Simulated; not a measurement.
System: GaOH₅, charge 0, singlet. GaOH5 (SMILES O.[GaH3]).
B3LYP-D3(BJ)/def2-TZVP minimum from the program:
```
Ga
H 1 1.5706
H 1 1.5807 2 119.43
H 1 1.5807 2 119.43 3 160.07
O 1 2.2315 2 99.42 3 -99.96
H 5 0.9651 1 109.35 2 121.64
H 5 0.9651 6 106.89 1 -118.26
```

Total energies in hartree. Radicals and triplets start from unrestricted determinants; spin-orbit coupling is neglected. Cores are frozen in correlated methods (noble-gas shells, and filled d and f shells in the p block). No relativity. For partners of very few electrons the exact lower level stands in for a higher one.

```csv
species,HF/cc-pVTZ,CCSD(T)/cc-pVTZ,HF/cc-pVQZ,CCSD(T)/cc-pVQZ,CCSDT(Q)/cc-pVTZ
1: GaOH5 (SMILES O.[GaH3]),-2001.07730,-2001.47408,-2001.08756,-2001.50842,-2001.47499
2: Ga (doublet),-1923.26189,-1923.30928,-1923.26422,-1923.31345,-1923.30958
3: H (doublet),-0.49981,-0.49981,-0.49995,-0.49995,-0.49981
4: O (triplet),-74.81176,-74.97396,-74.81729,-74.99357,-74.97430
```

Task: Work out the atomisation energy (electronic, to ground-state atoms) in kcal/mol: take Hartree-Fock from cc-pVQZ, extrapolate the CCSD(T) correlation energy as X^-3 (X = 3, 4), and add CCSDT(Q) - CCSD(T) in cc-pVTZ. 1 hartree = 627.51 kcal/mol.

Result: 
Species 1: correlation (64·(-0.42086) - 27·(-0.39678))/37 = -0.43843; step -0.00091; E1 = -2001.08756 + (-0.43843) + (-0.00091) = -2001.52690
Species 2: correlation (64·(-0.04923) - 27·(-0.04739))/37 = -0.05057; step -0.00030; E2 = -1923.26422 + (-0.05057) + (-0.00030) = -1923.31509
Species 3: correlation (64·(0.00000) - 27·(0.00000))/37 = 0.00000; step +0.00000; E3 = -0.49995 + (0.00000) + (+0.00000) = -0.49995
Species 4: correlation (64·(-0.17628) - 27·(-0.16220))/37 = -0.18655; step -0.00034; E4 = -74.81729 + (-0.18655) + (-0.00034) = -75.00418
-1·E1 +1·E2 +5·E3 +1·E4 = 0.70788 hartree = 444.2 kcal/mol.
